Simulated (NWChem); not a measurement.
# CH$_{5}$BCl$_{2}$O; SMILES of its parts CO.ClBCl

```xyz
10

B      0.0337    -0.1764    -0.4799
H     -0.2051     0.0264    -1.6497
Cl     1.7252     0.2553     0.0087
Cl    -0.5972    -1.7826     0.1257
C     -1.0408     2.1970    -0.1197
O     -0.9140     0.8523     0.3500
H     -1.5135     2.2208    -1.1120
H     -0.0190     2.5887    -0.1806
H     -1.6204     2.7729     0.6126
H     -1.7614     0.4007     0.4935
```
Atoms are numbered in this order, from 1.

Level: PBE0/def2-SVP (NWChem), optimised geometry, unscaled harmonic frequencies. 

```
frequency (cm⁻¹)  IR intensity (km/mol)
----------------  ---------------------
78                                  1.6
170                                 0.3
191                                 0.7
225                                 2.0
332                                10.4
350                                 3.5
573                               179.8
626                                77.5
698                                32.8
801                               137.8
1027                               70.0
1060                              107.4
1080                               54.8
1145                              171.9
1185                                7.8
1333                               96.0
1448                                2.3
1469                               11.3
1481                               14.0
2593                              159.3
3082                               19.4
3198                                5.0
3223                                0.1
3780                              139.5
```

```yaml
zero_point_energy: 44.5 kcal/mol
thermal correction to the enthalpy at 298.15 K (with zero-point energy): 49.3 kcal/mol
heat capacity Cv: 22.0 cal/(mol K)
entropy at 298.15 K and 1 atm (symmetry number 1): 82.6 cal/(mol K)
dipole_moment: 5.99 D
```

Rigid rotor and harmonic oscillator; modes under 100 cm⁻¹ make the entropy uncertain.
